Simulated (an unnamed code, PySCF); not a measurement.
Pulling on the Ga1–H2 bond in BrGaH2 (SMILES [GaH2][Br]) (multiplicity 1 held, fragments rigid). Energies count from the point at 1.557 Å.
Geometry at that point (charge 0, multiplicity 1):
```xyz
4

Ga    -0.627    -0.976     0.156
H     -0.071    -1.959     1.229
H     -1.896    -1.102    -0.738
Br     0.612     0.952    -0.153
```

| level | energy at R = 4.984 Å (kJ/mol) | cost |
|---|---|---|
| R-HF/3-21G | 688.4 | - |
| R-PBE/cc-pVTZ | 431.9 | ×1 |
| R-r2SCAN/cc-pVTZ | 473.0 | ×2 |
| R-B3LYP/cc-pVTZ | 476.5 | ×1 |
| R-wB97X-V/cc-pVTZ | 608.1 | ×2 |
| U-MP2/cc-pVTZ | 328.1 | - |
| R-SCS-MP2/cc-pVTZ | 439.0 | - |
| U-SCS-MP2/cc-pVTZ | 340.6 | - |
| U-CCSD/cc-pVTZ | 339.6 | - |
| R-CCSD(T)/cc-pVTZ | 304.8 | ×3 |
| U-CCSD(T)/cc-pVTZ | 339.5 | - |
| CASSCF(2,2)/cc-pVTZ | 306.5 | - |
| SC-NEVPT2 on CASSCF(2,2)/cc-pVTZ | 326.5 | - |
| FIC-MRCISD+Q on CASSCF(2,2)/cc-pVTZ | 341.9 | - |

The rows run from 304.8 (R-CCSD(T)/cc-pVTZ) to 688.4 kJ/mol (R-HF/3-21G). The 4 R-functionals in cc-pVTZ without D3 or D4 span 176.3, from R-PBE to R-wB97X-V. Restricted coupled cluster breaks down on a bond stretched this far: the R-CCSD(T) value of 304.8 kJ/mol, below U-CCSD(T) (339.5) and FIC-MRCISD+Q (341.9), is a failure of the method and not the bond's true energy.

Restricted levels (R-, RO-) in cc, def2 and unpolarised 6-31G sets keep to the state of the molecule at rest. Unrestricted levels (U-) break spin symmetry where that is lower. Active spaces are followed from a long bond inwards. Levels need not reach the same state.

Correlated levels freeze the cores. Filled d and f shells under p-block atoms count as core. Rows in 3-21G carry no dispersion term and start afresh at each structure; the Pople sets are all-electron and without relativity.

Doubts at one or more of the structures used: a restricted determinant that unrestricted orbitals would lower (R-HF/3-21G, R-PBE/cc-pVTZ, R-r2SCAN/cc-pVTZ, R-B3LYP/cc-pVTZ, R-wB97X-V/cc-pVTZ, R-SCS-MP2/cc-pVTZ, R-CCSD(T)/cc-pVTZ); a spin-contaminated determinant (U-MP2/cc-pVTZ, U-SCS-MP2/cc-pVTZ, U-CCSD/cc-pVTZ, U-CCSD(T)/cc-pVTZ); other coupled-cluster roots lie near (R-CCSD(T)/cc-pVTZ); T1 above 0.05 (R-CCSD(T)/cc-pVTZ).

Run with the unnamed code (Gaussian basis) for Hartree–Fock, density functionals and correlated methods; PySCF for 3-21G rows. Each number belongs to the level named beside it.

Costs are rough ratios of core time to R-PBE/cc-pVTZ (about 6 s over the structures, on one shared machine); a dash marks a level with no comparable run of its own.

The unnamed code is a quantum-chemistry and plane-wave program.
